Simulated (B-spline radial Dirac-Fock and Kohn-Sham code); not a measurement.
Two-hole binding energies of At⁵⁺

System: astatine as At⁵⁺, configuration 1s2 2s2 2p6 3s2 3p6 3d10 4s2 4p6 4d10 4f14 5s2 5p6 5d10 6s2, inside a Watson sphere of charge -5 and radius 3 Å (a model of the Madelung potential; inside it an electron's potential energy is raised by 24.0 eV).

The run's input, task.json:

```json
{"items": [{
  "Z": 85,
  "q": 5,
  "cfg": [[1, 0, 2], [2, 0, 2], [2, 1, 6], [3, 0, 2], [3, 1, 6], [3, 2, 10], [4, 0, 2], [4, 1, 6], [4, 2, 10], [4, 3, 14], [5, 0, 2], [5, 1, 6], [5, 2, 10], [6, 0, 2]],
  "A": 210,
  "rrms": 5.5391,
  "watson": [-5, 3.0],
  "do": ["binding", "quiet", "double"]
}]}
```

Command: `python xray_run.py task.json out`

Model: multi-electron Dirac-Fock with separately optimised hole states, Breit and Lamb-shift corrections added in first order. Program: a radial atomic solver. U is the two-hole binding energy less the two single-hole energies, the effective repulsion of the holes after relaxation. Each two-hole energy is an average over J within one jj subconfiguration.

```
          holes  E(a) (eV)  E(b) (eV)  E(ab) (eV)  U (eV)
   1s⁻¹ 2p1/2⁻¹    95762.0    16819.2    113114.6   533.4
   1s⁻¹ 3p1/2⁻¹    95762.0     4043.0           ?       ?
   1s⁻¹ 3d5/2⁻¹    95762.0     2824.2     98708.0   121.9
           2s⁻²    17530.0    17530.0     35340.8   280.8
   2s⁻¹ 2p1/2⁻¹    17530.0    16819.2     34619.5   270.3
        2p3/2⁻²    14249.2    14249.2     28781.5   283.1
   2p1/2⁻¹ 3s⁻¹    16819.2     4361.6     21298.1   117.2
   2s⁻¹ 3p3/2⁻¹    17530.0     3457.9     21097.7   109.9
2p1/2⁻¹ 3d5/2⁻¹    16819.2     2824.2     19765.9   122.6
2p3/2⁻¹ 3d5/2⁻¹    14249.2     2824.2     17190.9   117.6
        3p3/2⁻²     3457.9     3457.9      6994.7    78.9
3d3/2⁻¹ 3d5/2⁻¹     2945.2     2824.2      5863.4    94.0
        5p3/2⁻²      157.7      157.7       336.9    21.4
        5d5/2⁻²      76.52      76.52       171.7    18.7
```

Problem. Give the missing two-hole energy and U.

Solution. E(ab) = 99968.3 eV and U = 163.3 eV.

Values without a named source are computed, but for edge energies of neutral atoms, which are taken from tables.
